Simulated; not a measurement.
All-electron atom: Sr11+ in [Ne] 3s2 3p5 3d9 4f1 (not the ground configuration). Calculated with a radial shooting solver on a logarithmic mesh with Libxc functionals: scalar-relativistic Kohn-Sham, XLYP, spin-polarised, spherical densities, point nucleus; open shells are filled with parallel spins first (spin-orbit coupling, left out, can overturn this in heavy ions).

Normalised radial functions P(r) = r R(r), r in bohr:

```
   r/bohr * 3p down (the largest magnitude, 1.58, reaches the edge; | marks zero)
 0.001319                             *
 0.001499                             *
 0.001703                             *
 0.001936                             *
   0.0022                             *
 0.002521                             *
 0.002865                             *
 0.003256                             *
 0.003701                             *
 0.004207                             *
 0.004781                             *
 0.005434                             *
 0.006176                             *
 0.007019                             |*
 0.008042                             |*
  0.00914                             |*
  0.01039                             |*
  0.01181                             |*
  0.01342                             | *
  0.01525                             | *
  0.01733                             |  *
   0.0197                             |  *
  0.02239                             |   *
  0.02565                             |    *
  0.02916                             |     *
  0.03314                             |      *
  0.03766                             |       *
   0.0428                             |        *
  0.04865                             |          *
  0.05529                             |           *
  0.06284                             |            *
  0.07142                             |             *
  0.08183                             |              *
    0.093                             |              *
   0.1057                             |             *
   0.1201                             |            *
   0.1365                             |         *
   0.1552                             |      *
   0.1764                             | *
   0.2005                          *  |
   0.2278                    *        |
    0.261              *              |
   0.2967         *                   |
   0.3372     *                       |
   0.3832   *                         |
   0.4356  *                          |
    0.495   *                         |
   0.5626      *                      |
   0.6395          *                  |
   0.7268              *              |
   0.8327                   *         |
   0.9464                      *      |
    1.076                         *   |
    1.222                           * |
    1.389                            *|
    1.579                             *
    1.795                             *
     2.04                             *
    2.318                             *
    2.656                             *
    3.019                             *
    3.431                             *
      3.9                             *
    4.432                             *
```

3p down: eigenvalue -492.09 eV, 1 radial node at r = 0.187 bohr, <r> = 0.482 bohr, 90 % of the charge inside 0.726 bohr.

The run behind this needed 0.29 s of wall time on one thread (processor not recorded).
